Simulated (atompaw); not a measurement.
# Sb: PAW (atompaw) pseudisation with LDA (PW92), scalar-relativistic reference atom.

Input for atompaw 4.2.0.5:

```
Sb 51
LDA-PW scalarrelativistic loggrid 1500 logderivrange -3 5 201
5 5 4 0 0 0
5 1 3
0 0 0
c
c
c
c
v
c
c
c
v
c
c
2
2.20 2.10 1.95 1.85
y
0.3
n
y
0.15
n
y
0.15
y
2.45
n
custom rrkj vanderbiltortho gaussian
3 0.5 troulliermartins
2.20
2.20
2.15
2.20
2.00
2.20
PWSCFOUT
UPFDX 0.0125d0 UPFXMIN -7.d0 UPFZMESH 51.d0
END
```

Command:

```bash
atompaw < Sb.input > Sb.log
```

Output (summary file):

```
Completed calculations for Sb (AE)

 Exchange-correlation type: LDA, Perdew-Wang correlation

 Radial integration grid is logarithmic
 r0 =   1.7079462E-04 h =   8.7105254E-03   n =      1500 rmax =   8.0000000E+01

 Scalar relativistic calculation

 AEatom converged in  30 iterations
   nz     =  51.00
   delta  =       7.430322375605E-17

 All Electron Orbital energies:
  n  l      occupancy      energy
  1  0      2.0000000E+00 -2.2248637E+03
  2  0      2.0000000E+00 -3.3862742E+02
  3  0      2.0000000E+00 -6.6349903E+01
  4  0      2.0000000E+00 -1.0914217E+01
  5  0      2.0000000E+00 -9.6175251E-01
  2  1      6.0000000E+00 -3.0418200E+02
  3  1      6.0000000E+00 -5.5120656E+01
  4  1      6.0000000E+00 -7.4679100E+00
  5  1      3.0000000E+00 -3.6695342E-01
  3  2      1.0000000E+01 -3.7933991E+01
  4  2      1.0000000E+01 -2.4664897E+00

 Total energy
   Total                    :   -12951.93531462314240

 ---
 Completed calculations for Sb (SC)

 Exchange-correlation type: LDA, Perdew-Wang correlation

 Radial integration grid is logarithmic
 r0 =   1.7079462E-04 h =   8.7105254E-03   n =      1500 rmax =   8.0000000E+01

 Scalar relativistic calculation

 SCatom converged in   1 iterations
   nz     =  51.00
   delta  =       5.406420008355E-17

 Valence Electron Orbital energies:
  n  l      occupancy      energy
   5  0      2.0000000E+00 -9.6175251E-01
   5  1      3.0000000E+00 -3.6695342E-01

 Total energy
   Total                    :   -12951.93531462083411
   Valence                  :     -336.26577972037506

 PAW parameters:
       lmax =            2
         rc =    2.2104918411463004
        irc =         1088
   rc_shape =    2.1162781937085207
    rc_vloc =    1.9566966462040418
    rc_core =    1.8570511588401548
   Vloc: Norm-conserving Troullier-Martins with l= 3;e=   5.0000E-01
   Projector type: RRKJ pseudization + Vanderbilt ortho.
   Gaussian compensation charge shape with gausstol =   1.0000E-04

 Number of basis functions     6
 No.   n  nodes  l      Energy         Cp coeff         Occ
  1    5    4    0   -0.9617525E+00  0.7469334E+02  0.2000000E+01
  2  999    5    0    0.3000000E+00  0.7031126E+01  0.0000000E+00
  3    5    3    1   -0.3669534E+00  0.2031358E+05  0.3000000E+01
  4  999    4    1    0.1500000E+00  0.5018328E+04  0.0000000E+00
  5  999    2    2    0.1500000E+00  0.3407667E+02  0.0000000E+00
  6  999    3    2    0.2450000E+01  0.4450332E+01  0.0000000E+00

 Eigenvalues of overlap operator (in the basis of projectors):
    1        5.10344991E-02
    2        5.43269187E-01
    3        1.56088370E+00
    4        4.42193258E+01
    5        4.92780339E+04
    6        1.43033135E+09

 Orbital leakage outside PAW augmentation regions
   orb  is_core?  %out_of_sphere
   1 0    T           0.00
   2 0    T           0.00
   3 0    T           0.00
   4 0    T           0.02
   5 0    F          44.93
   2 1    T          -0.00
   3 1    T           0.00
   4 1    T           0.09
   5 1    F          70.69
   3 2    T           0.00
   4 2    T           1.61

 Summary of PAW energies
   Total valence energy     :   -336.25161117107365
   Smooth energy            :     26.11109674867025
   One center               :   -362.36270791974391
   Smooth kinetic           :      3.47599889951799
   Vloc energy              :     -3.67982798441132
   Smooth exch-corr         :     -8.96629023662328
   One-center xc            :   -320.17956255333127
```

Note: ghost states, extra bound levels that the all-electron valence spectrum of the same l lacks: s at -146.2 eV, p at -115.0 eV, d at -38.9 eV. A true bound ghost makes a file unfit for plane-wave use.

The run took about 3 s on one core of a shared server CPU.
